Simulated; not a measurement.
Consider the redistribution: `F[B-]1(F)OC=CC=[O+]1` + `[Li][OH]` → `OB(F)F` + `[Li-]1[O]C=CC=[O+]1`.

Gas-phase electronic energies from the program, PBE0-D4/def2-TZVP geometries. CCSD(T)/CBS is the MP2 limit (def2-TZVPP, def2-QZVPP) plus CCSD(T) − MP2 in def2-TZVPP, frozen cores. This one scheme is used for every species. Functionals use def2-TZVPP. HSE06 is defined as in plane-wave codes. For Li outer-core shells are correlated without core-valence functions, which leaves a few kJ/mol of doubt a bond. One conformer a species, not always the lowest.

(1) Is it downhill or uphill in electronic energy at CCSD(T)/CBS, and by how much? (Best estimate.)

(2) What do these levels give: r2SCANh, r2SCAN0, HSE06, HF/def2-SVP, MP2/def2-SVP, SCS-MP2/def2-QZVPP? (Best estimate.)

Largest T1 diagnostic among the species: 0.018.

## Answers

(1) Computed: Downhill: ΔE = -131.5 kJ/mol.

(2) The program gave: r2SCANh -137.3, r2SCAN0 -138.3, HSE06 -141.5, HF/def2-SVP -182.5, MP2/def2-SVP -162.3, SCS-MP2/def2-QZVPP -138.6 kJ/mol.

At CCSD(T), def2-SVP lies −29.4 kJ/mol from the extrapolated value and def2-TZVPP −3.8 kJ/mol. The D4 term adds +6.3 kJ/mol with B3LYP and +3.6 kJ/mol with PBE0; it sums over pairs of atoms, weighted by their polarisabilities, and B3LYP, whose exchange is more repulsive, gets the larger term.

B3LYP here is the variant with VWN-RPA as its local correlation; programs differ in this.

Wall-clock times of runs on species here (3 to 11 atoms): PBE0-D4/def2-TZVPP single point (4 runs), 0.51 to 3.9 s each; PBE0-D4/def2-TZVP vibrational analysis (4 runs), 5.5 s to 4.2 min each. They ran on 2 to 4 threads of various AMD EPYC, Arm Neoverse and Intel Xeon processors (where recorded). Some hosts were shared, so the times are rough. The program was a development build.
